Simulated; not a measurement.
A set of 12 reactions (ligand exchange), with CCSD(T)/CBS values in kJ/mol:

```tsv
reaction	ΔE
`[BH2][Zn][F]` + `CC[SeH]` → `B[Se]CC` + `[F][ZnH]`	-114.8
`N[SiH2][S][AlH2]` + `CBN` → `CB[NH][AlH2]` + `N[SiH2]S`	53.8
`CO[SiH](N)F` + `C[SeH]` → `CO[SiH](F)[Se]C` + NH₃	7.6
`[SiH3][SiH2]I` + H–F → `F[SiH2]I` + SiH₄	-123.0
`OB([SiH3])OCF` + `OB(O)O[SiH3]` → `OB(O[SiH3])O[SiH3]` + `OBOCF`	-107.2
`C[SiH2]F` + `O[AsH2]` → `C[SiH2][AsH]O` + H–F	107.9
`O[Si]O[SiH3]` + `CNC` → `CN(C)[Si]O` + `O[SiH3]`	52.5
`C[SiH2][SiH](O)F` + `[SH][Ti]([Cl])([Cl])[Cl]` → `C[SiH2][S][Ti]([Cl])([Cl])[Cl]` + `O[SiH2]F`	-98.2
`CC(C)(C)[NH][Sn]([Cl])([Cl])[Cl]` + HCl → `[Cl][Sn]([Cl])([Cl])[Cl]` + `CC(C)(C)N`	-56.5
`C[SiH](S)N[SiH3]` + `FCS` → `FCS[SiH3]` + `C[SiH](N)S`	5.2
`C=[C]([AlH2])[SnH3]` + `OC(F)(F)F` → `FC(F)(F)[O][SnH3]` + `C=[CH][AlH2]`	-52.2
`C[SiH2][SiH](O)F` + HI → `O[SiH](F)[SiH2]I` + CH₄	-101.5
```

Program: an electronic-structure code. Geometries: PBE0-D4/def2-TZVP. ΔE: electronic, gas phase. CCSD(T)/CBS is the MP2 limit (def2-TZVPP, def2-QZVPP) plus CCSD(T) − MP2 in def2-TZVPP, frozen cores. This one scheme is used for every species. Functionals use def2-TZVPP. B3LYP here is the variant with VWN-RPA as its local correlation; programs differ in this. def2 core potentials past Kr. For As, I, Se, Sn, Ti outer-core shells are correlated without core-valence functions, which leaves a few kJ/mol of doubt a bond. Scalar relativity is left out up to krypton. Each species was taken in one conformer, which may not be the lowest. Close contacts that the SMILES don't draw, and that count in the energies: H···Al 1.95 Å in `CB[NH][AlH2]`.

Question: Give the mean, mean absolute and largest difference (level minus CCSD(T)/CBS, kJ/mol) for: PBE-D4, PBE0-D4, ωB97M-V, B2PLYP, PBE, PBE0, B3LYP, MP2/def2-TZVPP, SCS-MP2/def2-TZVPP, CCSD(T)/def2-TZVPP, MP2/def2-QZVPP, HF/CBS(def2), MP2/CBS(def2), CCSD/CBS(def2). (An estimate is asked.)

Answer: Computed: 
| level | mean | mean absolute | largest |
| --- | --- | --- | --- |
| PBE-D4 | 1.1 | 9.3 | 20.2 |
| PBE0-D4 | 1.0 | 6.8 | 13.6 |
| ωB97M-V | 0.6 | 4.5 | -10.0 |
| B2PLYP | 0.4 | 6.5 | -13.8 |
| PBE | 1.9 | 9.3 | 26.9 |
| PBE0 | 1.6 | 7.4 | -21.1 |
| B3LYP | 1.7 | 10.7 | -25.7 |
| MP2/def2-TZVPP | -1.4 | 4.7 | -13.5 |
| SCS-MP2/def2-TZVPP | -0.1 | 5.0 | -14.0 |
| CCSD(T)/def2-TZVPP | 2.3 | 3.4 | 9.6 |
| MP2/def2-QZVPP | -2.8 | 4.7 | -15.5 |
| HF/CBS(def2) | 0.9 | 20.8 | 40.0 |
| MP2/CBS(def2) | -3.7 | 5.3 | -16.9 |
| CCSD/CBS(def2) | 0.8 | 3.4 | -5.6 |

The largest T1 diagnostic in the set is 0.026, for `[SH][Ti]([Cl])([Cl])[Cl]` (customary mark 0.02).

CCSD(T)/CBS is a level of theory with its own doubt, and the functionals carry their triple-zeta basis error, so these figures describe this set and don't rank the functionals.

Wall-clock times of runs on species here (2 to 19 atoms): PBE-D4/def2-TZVPP single point (46 runs), 0.2 to 6.5 s each on 2 to 6 threads, plus one NVIDIA H100 GPU for 5 of the runs; CCSD(T)/def2-QZVPP single point (8 runs), 0.75 to 19 s each on 2 threads, plus one NVIDIA H100 GPU for 2 of the runs; MP2/def2-QZVPP single point (36 runs), 3.7 to 42 s each on 2 to 6 threads, plus one NVIDIA H100 GPU for 5 of the runs; PBE0-D4/def2-TZVP vibrational analysis (36 runs), 1.2 s to 6.1 min each on 2 to 4 threads, plus one NVIDIA H100 GPU for one of the runs. They ran on various AMD EPYC, Arm Neoverse and Intel Xeon processors (where recorded). Some hosts and some GPUs were shared, so the times are rough. The program was a development build.
